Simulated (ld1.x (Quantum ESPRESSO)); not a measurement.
zirconium (Zr): PAW pseudisation with BP86, non-relativistic reference atom.

zirconium (Zr), PAW, made with ld1.x (Quantum ESPRESSO) 7.5 (BP86, non-relativistic). Core [Ar] 3d10, reference 4s2 4p6 4d2 5s0 5p0 (charge +2). Waves: 4s (bound): rcut 1.60, rcutus 1.90 bohr; 5s (bound, empty): rcut 1.60, rcutus 1.90 bohr; 4p (bound): rcut 2.50, rcutus 2.65 bohr; 5p (bound, empty): rcut 2.50, rcutus 2.65 bohr; 4d (bound): rcut 2.35, rcutus 2.65 bohr; 4d channel at -0.85 Ry: rcut 2.35, rcutus 2.65 bohr. Local part: all-electron potential smoothed inside 2.45 bohr (lloc = -1). Core correction: a·sin(br)/r model core inside 2.00 bohr. Augmentation charge: PSQ, inside the norm-conserving radii.

All-electron outer shells of the reference configuration (BP86, non-relativistic, ld1.x):

```tsv
shell	level (eV)	outermost node (bohr)	outermost maximum (bohr)
3d	-192.40	–	0.35
4s	-66.62	0.56	1.10
4p	-46.61	0.57	1.19
4d	-17.65	0.58	1.55
5s	-15.59	1.48	2.89
5p	-11.41	1.66	3.40
```

Calculated quality:

```
Configuration tests                       : test run stopped at test 6 of 7 (negative rho), 2 before it not solved; not counted: 4s2 4p6 4d2 5s2 5p0 (pseudo-atom not self-consistent, printed error -750 meV)
Lowest eigenvalue of the overlap operator : -0.33 (s channel); it is negative, so in a basis up to 400 Ry S is not positive definite and the file is unfit for use
Density cutoff estimated by the generator : 139 Ry
```

The ghost test of this file was not conclusive. Its overlap operator is not positive definite in a basis up to 400 Ry (lowest eigenvalue s -0.33), so the file is unfit for use: the generalised eigenproblem breaks down once the basis is large enough, and its test numbers describe a broken file.

Generation and tests took about 11 s on one core of a shared server CPU.
